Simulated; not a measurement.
Reactions of `OBCl`.

Gas-phase electronic energies from the program, PBE0-D4/def2-TZVP geometries. CCSD(T)/CBS is the MP2 limit (def2-TZVPP, def2-QZVPP) plus CCSD(T) − MP2 in def2-TZVPP, frozen cores. Small cases extrapolate CCSD(T) itself. DFT in def2-TZVPP. No spin–orbit coupling; open shells (•) take unrestricted orbitals. Spin–orbit coupling would lower the free atoms: a little for B, Cl, O. Bonds to Br, Ge are less sure, by a few kJ/mol each and by 10 to 20 or more in all where they break to atoms, as the def2 sets lack core-valence functions. Scalar relativity is left out up to krypton. Each species was taken in one conformer, which may not be the lowest. Close contacts that the SMILES don't draw, and that count in the energies: Cl···B 2.18 Å in `B[SiH](N)Cl`.

```csv
reaction,CCSD(T)/CBS(def2) (kJ/mol)
`OBCl` + `B[SiH](N)Cl` → `BBO` + `N[SiH](Cl)Cl`,?
`OBCl` + `C=[CH][GeH3]` → `O[BH][GeH3]` + `C=CCl`,152
`OBCl` → `[BH]O`• + Cl•,?
`OBCl` + `BCCBr` → `OBCBr` + `BCCl`,?
`OBCl` + H₂O → `OBO` + HCl,-38
`OBCl` + `[CH3]`• → `O[B]Cl`• + CH₄,-3
`OBCl` + `O[SiH2][SiH3]` → `[SiH3][SiH2]OBCl` + H₂O,-2
`OBCl` → B• + Cl• + 2 H• + O•,1889
`OBCl` + `[CH3][AlH][O][SiH2][SiH3]` → `[SiH3][SiH2]OBCl` + `[CH3][AlH][OH]`,26
`OBCl` + `B[C](=C)[AlH][F]` → `O[BH][AlH][F]` + `BC(=C)Cl`,195
```

Fill in the missing values. (Estimate.)

The calculation gave: `OBCl` + `B[SiH](N)Cl` → `BBO` + `N[SiH](Cl)Cl`: -7.9 kJ/mol; `OBCl` → `[BH]O`• + Cl•: +530.6 kJ/mol; `OBCl` + `BCCBr` → `OBCBr` + `BCCl`: +120.7 kJ/mol.

Largest T1 diagnostic: 0.016, for `[BH]O`•.

Extrapolated directly: `OBCl` → `[BH]O`• + Cl•; `OBCl` + H₂O → `OBO` + HCl; `OBCl` → B• + Cl• + 2 H• + O•.

Wall times of runs on species here (2 to 14 atoms): PBE0-D4/def2-TZVPP single point (24 runs), 0.2 to 6 s each; PBE0-D4/def2-TZVP vibrational analysis (20 runs), 0.8 s to 2.1 min each. They ran on 2 to 4 threads of various AMD EPYC, Arm Neoverse and Intel Xeon processors (where recorded). Some hosts were shared, so the times are rough. The program was a development build.
